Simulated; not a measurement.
A set of 12 reactions (atomization), with CCSD(T)/CBS values in kJ/mol:

```tsv
reaction	ΔE
`CC[C@H](C)O[C@@H](C)CC` → 8 C• + 18 H• + O•	10781.3
`C[C](O)([AlH2])[SiH3]` → Al• + 2 C• + 9 H• + O• + Si•	4656.8
`[CH3][Zn][Te]C` → 2 C• + 6 H• + Te• + Zn (atom)	3198.2
`[F][Sn]([Cl])[I]`• → Cl• + F• + I• + Sn•	1007.9
`O[B-]1(Cl)OC=CC=[O+]1` → B• + 3 C• + Cl• + 4 H• + 3 O•	5450.6
`CCC(C)(C)C` → 6 C• + 14 H•	7919.6
`[CH3][Al-]1([F])[O]C(C(F)(F)F)=CC(C(F)(F)F)=[O+]1` → Al• + 6 C• + 7 F• + 4 H• + 2 O•	8988.7
`[BH2][GaH][GeH2][CH3]` → B• + C• + Ga• + Ge• + 8 H•	3603.4
`CO[SiH](F)[SeH]` → C• + F• + 5 H• + O• + Se• + Si•	3670.7
`[CH3][Sn]([SH])([Cl])[Cl]` → C• + 2 Cl• + 4 H• + S• + Sn•	2870.2
`Cc1ccc(C)nc1` → 7 C• + 9 H• + N•	7653.4
`OC1=N[SiH2]C[SiH2]1` → 2 C• + 7 H• + N• + O• + 2 Si•	4907.8
```

Isolated molecules relaxed with PBE0-D4/def2-TZVP; ΔE leaves out vibrations. CCSD(T)/CBS adds triple-zeta CCSD(T) − MP2 to the extrapolated MP2 energy (def2 sets, frozen cores). This one scheme is used for every species, atoms too. For atomizations the MP2-based limit and the directly extrapolated one differ by several kJ/mol either way, and by 10 to 25 for some Ge, Se and Sn compounds, so smaller differences from it don't rank the levels. Functionals use def2-TZVPP. B3LYP here is the variant with VWN-RPA as its local correlation; programs differ in this. Open shells (•) are unrestricted, without spin–orbit coupling. Spin–orbit coupling would lower the free atoms: a little for Al, B, C, Cl, F, O, S, Si; clearly for Ga, Ge, Se; strongly for I, Sn, Te. def2 core potentials past Kr. Bonds to Ga, Ge, I, Se, Sn, Te, Zn are less sure, by a few kJ/mol each and by 10 to 20 or more in all where they break to atoms, as the def2 sets lack core-valence functions. Scalar relativity is left out up to krypton. One conformer a species, not always the lowest.

Question: Give the mean, mean absolute and largest difference (level minus CCSD(T)/CBS, kJ/mol) for: r2SCAN-D4, PBE0-D4, B3LYP-D4, ωB97X-V, B2PLYP, PBE, PBE0, B3LYP, HF/def2-TZVPP, SCS-MP2/def2-TZVPP, HF/def2-QZVPP, SCS-MP2/def2-QZVPP, MP2/CBS(def2), CCSD/CBS(def2). (Estimate.)

Answer: The calculation gave: 
```tsv
level	mean	mean absolute	largest
r2SCAN-D4	26.2	30.1	121.3
PBE0-D4	23.6	47.4	142.7
B3LYP-D4	-12.4	24.0	-54.4
ωB97X-V	12.8	18.1	45.3
B2PLYP	-64.7	64.7	-108.9
PBE	89.7	98.5	361.5
PBE0	-5.6	41.9	106.9
B3LYP	-67.2	67.2	-127.4
HF/def2-TZVPP	-1458.3	1458.3	-2733.5
SCS-MP2/def2-TZVPP	-81.7	81.7	-151.3
HF/def2-QZVPP	-1451.3	1451.3	-2718.1
SCS-MP2/def2-QZVPP	8.7	23.4	74.9
MP2/CBS(def2)	106.0	107.9	407.2
CCSD/CBS(def2)	-87.2	87.2	-205.4
```

The largest T1 diagnostic in the set is 0.018, for Al• (customary mark 0.045).

CCSD(T)/CBS is a level of theory with its own doubt, and the functionals carry their triple-zeta basis error, so these figures describe this set and don't rank the functionals.

Wall-clock times of runs on species here (4 to 27 atoms): PBE0-D4/def2-TZVPP single point (12 runs), 1.3 to 31 s each on 2 to 11 threads, plus one NVIDIA H100 GPU for 5 of the runs; r2SCAN-D4/def2-TZVPP single point (12 runs), 2.4 to 11 s each on 2 to 11 threads, plus one NVIDIA H100 GPU for 5 of the runs; wB97X-V/def2-TZVPP single point (12 runs), 3 to 16 s each on 2 to 11 threads, plus one NVIDIA H100 GPU for 5 of the runs; MP2/def2-QZVPP single point (11 runs), 4.1 to 28 s each on 2 to 11 threads, plus one NVIDIA H100 GPU for 6 of the runs; CCSD(T)/def2-TZVPP single point (11 runs), 9.5 s to 11 min each on 2 to 11 threads, plus one NVIDIA H100 GPU for 6 of the runs; PBE0-D4/def2-TZVP vibrational analysis (7 runs), 27 s to 3.5 min each on 2 to 8 threads, plus one NVIDIA H100 GPU for one of the runs. They ran on various AMD EPYC, Arm Neoverse and Intel Xeon processors. The hosts and some GPUs were shared, and the program was a development build.
